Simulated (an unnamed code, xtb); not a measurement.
One start, two levels: H8O3Si3 (intended: SMILES O[Si](O)([SiH3])O[SiH3]), torsions set: Si4-Si2-O5-Si6 = 0 deg, H7-O1-Si2-Si4 = -120 deg, Si4-Si2-O3-H8 = 60 deg.

```xyz
14

O     -0.6052    -2.2877    -0.4409
Si    -0.7861    -0.6393     0.0030
O     -2.4263    -0.1841    -0.2406
Si     0.5437     0.5864    -1.3216
O     -0.3352    -0.4669     1.6621
Si     1.0093     0.6091     1.7391
H     -1.5123    -2.5751    -0.7152
H     -2.5977    -0.3646    -1.1991
H      1.9472     0.2371    -1.0577
H      0.2215     0.2994    -2.7270
H      0.3316     2.0173    -1.0602
H      1.4144     0.7631     3.1439
H      0.6405     1.9365     1.2225
H      2.1545     0.0687     0.9918
```
Charge 0, spin multiplicity 1.

With GFN2-xTB in xtb the first stationary point (very flat minimum (lowest mode 19 cm⁻¹; its symmetry is not resolved)) lies 150.1 kJ/mol below the start; the intended bonds are there; point group C1.

**Question.** What does PBE0/def2-TZVP, restricted in the unnamed code give from the same start?

**Answer.** The same connectivity: the first stationary point (minimum) lies 109.8 kJ/mol below the start; the intended bonds are there; point group C1.
Distances (Å): O1–Si2 1.637, O1–H7 0.960, Si2–O3 1.646, Si2–Si4 2.338, Si2–O5 1.627, O3–H8 0.958, Si4–H9 1.487, Si4–H10 1.489, Si4–H11 1.488, O5–Si6 1.641, Si6–H12 1.485, Si6–H13 1.485, Si6–H14 1.483; angles (°): Si2–O1–H7 118.3, O1–Si2–O3 112.2, O1–Si2–Si4 105.6, O1–Si2–O5 110.6, O3–Si2–Si4 112.8, O3–Si2–O5 104.1, Si4–Si2–O5 111.8, Si2–O3–H8 117.7, Si2–Si4–H9 111.2, Si2–Si4–H10 110.2, Si2–Si4–H11 109.7, H9–Si4–H10 108.7, H9–Si4–H11 108.8, H10–Si4–H11 108.2 (the first ones only).  Bonds are judged by distance (1.2 times the sum of covalent radii, 1.32 for bridging hydrogen, 1.5 where pieces are held stiffly; atoms across a flat four-ring of two O, N, S or halogen bridges, and doubly bridged s-block atoms, are not joined).
